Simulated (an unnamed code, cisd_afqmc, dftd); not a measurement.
System: AlH, charge 0, singlet. AlH (SMILES [AlH]).
B3LYP-D3(BJ)/def2-TZVP minimum from the unnamed code:
```xyz
2

Al     0.0000     0.0000    -0.1187
H      0.0000     0.0000     1.5432
```

Wanted: enthalpy of formation at 298 K (by atomisation, with harmonic B3LYP-D3(BJ) thermal terms and the atoms' measured values of the G2/97 table; no spin-orbit terms), in kJ/mol. Open shells are spin-unrestricted; no spin-orbit coupling. Correlated methods leave the cores frozen. Rows without X2C or -DK are non-relativistic. AFQMC is phaseless with a CISD trial state; ± is one standard error, without the phaseless bias. Outlying blocks are dropped, and bars are widened where a walk drifts. Over all cases where full CI ran beside it in this data, AFQMC minus full CI had a median of +0.1 mEh and passed +0.4 mEh in a tenth of the cases. CBS(X,Y): correlation extrapolated as X^-3, Hartree-Fock from the larger set (Q,5: extrapolated as (X+1)exp(-9√X)). A bracket is a step between two methods taken in the basis named. Functionals run without relativity, which enters their misses. '+ core + X2C': CCSD(T) terms for core correlation (cc-pwCVTZ, 1s frozen past Ne) and scalar relativity (cc-pVTZ-DK). Full CI freezes restricted core orbitals, also for open shells; the composite that ends in it estimates full CI at the basis-set limit. Where a partner has so few electrons that a lower coupled-cluster level is exact, that level stands in. The restricted determinant of HAl ([AlH], singlet) is unstable towards broken spin symmetry in at least one set run.

| level | program | enthalpy of formation at 298 K (kJ/mol) | error against the last row |
|---|---|---|---|
| B3LYP-D4/def2-TZVPD | unnamed code + dftd4 | 245.5 | -0.6 |
| PBE0-D3(BJ)/def2-TZVPD | unnamed code + dftd3 | 263.2 | 17.1 |
| wB97X-V/def2-TZVPD | unnamed code | 246.6 | 0.5 |
| CCSD(T)/cc-pV(T+d)Z | unnamed code | 250.8 | 4.7 |
| AFQMC/CISD/cc-pV(D+d)Z | cisd_afqmc | 265.6 ± 0.3 | 19.5 |
| AFQMC/CISD/cc-pV(T+d)Z | cisd_afqmc | 250.9 ± 0.4 | 4.8 |
| FCI/cc-pV(T+d)Z | unnamed code | 250.8 | 4.7 |
| CCSD(T)/CBS(cc-pV(Q+d)Z,cc-pV(5+d)Z) + [CCSDT(Q) - CCSD(T)]/cc-pV(5+d)Z + [FCI - CCSDT(Q)]/cc-pV(Q+d)Z + core + X2C | unnamed code | 246.1 | 0.0 |
| CCSD(T)/CBS(cc-pV(Q+d)Z,cc-pV(5+d)Z) + [FCI - CCSD(T)]/cc-pV(5+d)Z + core + X2C | unnamed code | 246.1 | 0.0 |
